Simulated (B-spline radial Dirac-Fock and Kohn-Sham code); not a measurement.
## Ionisation of each subshell: Cm

System: the Cm atom, [Rn] 5f7 6d1 7s1 7p1 (an excited configuration); nuclear rms radius 5.8153 fm (A = 247).

The run's input, task.json:

```json
{"items": [{
  "Z": 96,
  "q": 0,
  "cfg": [[1, 0, 2], [2, 0, 2], [2, 1, 6], [3, 0, 2], [3, 1, 6], [3, 2, 10], [4, 0, 2], [4, 1, 6], [4, 2, 10], [4, 3, 14], [5, 0, 2], [5, 1, 6], [5, 2, 10], [5, 3, 7], [6, 0, 2], [6, 1, 6], [6, 2, 1], [7, 0, 1], [7, 1, 1]],
  "A": 247,
  "rrms": 5.8153,
  "do": ["binding"]
}]}
```

Run with: `python xray_run.py task.json out`

Method: Dirac-Fock (average of configuration) total-energy differences with a finite nucleus, the Breit interaction including its frequency dependence, and self-energy and vacuum-polarisation corrections. Computed with an atomic code on a B-spline grid. The model has no electron correlation. Energies are counted from the vacuum level. Subshells whose hole state is unreliable or did not converge are left out.

All terms are in eV, carry their sign (relaxation lowers the binding energy) and add up to the binding energy; ⟨r⟩ is the mean radius of the orbital in the initial state.

| subshell | −ε (Koopmans) | relaxation | Breit | self-energy | vacuum polarisation | binding energy | ⟨r⟩ (bohr) |
| --- | --- | --- | --- | --- | --- | --- | --- |
| K (1s) | 129206.8 | -111.29 | -557.43 | -406.77 | 108.31 | 128239.6 | 0.013 |
| L1 (2s) | 24731.2 | -67.72 | -70.72 | -68.51 | 17.72 | 24541.9 | 0.053 |
| L2 (2p1/2) | 23858.2 | -73.87 | -117.15 | -7.48 | 2.43 | 23662.2 | 0.043 |
| L3 (2p3/2) | 19113.9 | -66.90 | -60.34 | -6.36 | -0.51 | 18979.8 | 0.053 |
| M1 (3s) | 6421.5 | -39.81 | -14.23 | -16.11 | 4.18 | 6355.5 | 0.138 |
| M2 (3p1/2) | 6023.9 | -41.53 | -23.96 | -2.19 | 0.64 | 5956.9 | 0.129 |
| M3 (3p3/2) | 4908.0 | -37.67 | -11.50 | -1.72 | -0.16 | 4856.9 | 0.148 |
| M4 (3d3/2) | 4288.3 | -41.56 | -10.38 | 0.98 | -0.18 | 4237.1 | 0.128 |
| M5 (3d5/2) | 4069.1 | -40.33 | -6.86 | 0.44 | -0.17 | 4022.1 | 0.134 |
| N1 (4s) | 1728.5 | -20.25 | -3.33 | -4.35 | 1.14 | 1701.7 | 0.298 |
| N2 (4p1/2) | 1545.6 | -20.45 | -5.74 | -0.51 | 0.16 | 1519.0 | 0.296 |
| N3 (4p3/2) | 1244.8 | -18.42 | -2.34 | -0.39 | -0.06 | 1223.6 | 0.332 |
| N4 (4d3/2) | 954.8 | -18.80 | -1.78 | 0.30 | -0.06 | 934.5 | 0.328 |
| N5 (4d5/2) | 899.9 | -18.21 | -0.92 | 0.17 | -0.05 | 880.9 | 0.338 |
| N6 (4f5/2) | 517.5 | -19.25 | -0.07 | 0.27 | -0.04 | 498.4 | 0.324 |
| N7 (4f7/2) | 502.9 | -18.93 | 0.31 | 0.22 | -0.04 | 484.5 | 0.330 |
| O1 (5s) | 410.8 | -9.67 | -0.75 | -1.10 | 0.29 | 399.6 | 0.618 |
| O2 (5p1/2) | 335.2 | -9.32 | -1.27 | -0.09 | 0.03 | 324.5 | 0.640 |
| O3 (5p3/2) | 260.8 | -8.18 | -0.42 | -0.06 | -0.02 | 252.1 | 0.716 |
| O4 (5d3/2) | 146.9 | -7.31 | -0.21 | 0.09 | -0.02 | 139.4 | 0.793 |
| O5 (5d5/2) | 135.5 | -6.97 | -0.04 | 0.06 | -0.02 | 128.5 | 0.820 |
| O6,7 (5f) | 15.30 | -4.33 | 0.12 | 0.05 | -0.01 | 11.13 | 1.219 |
| P2 (6p1/2) | 43.96 | -2.81 | -0.20 | -0.01 | 0.00 | 40.94 | 1.510 |
| P3 (6p3/2) | 30.85 | -2.20 | -0.04 | 0.00 | -0.01 | 28.60 | 1.753 |
| P4,5 (6d) | 6.29 | -0.85 | 0.01 | 0.01 | 0.00 | 5.46 | 3.007 |
| Q1 (7s) | 7.45 | -0.38 | -0.01 | -0.02 | 0.01 | 7.05 | 3.924 |
| Q2,3 (7p) | 3.28 | -0.07 | 0.00 | 0.00 | 0.00 | 3.21 | 6.267 |

For the deepest level, K (1s), the Breit terms make up -0.435 % of the binding energy, QED -0.233 % and orbital relaxation -0.087 %.

Spin-orbit splittings: 2p 4682.4 eV, 3p 1100.0 eV, 3d 215.0 eV, 4p 295.5 eV, 4d 53.53 eV, 4f 13.97 eV, 5p 72.38 eV, 5d 10.94 eV.
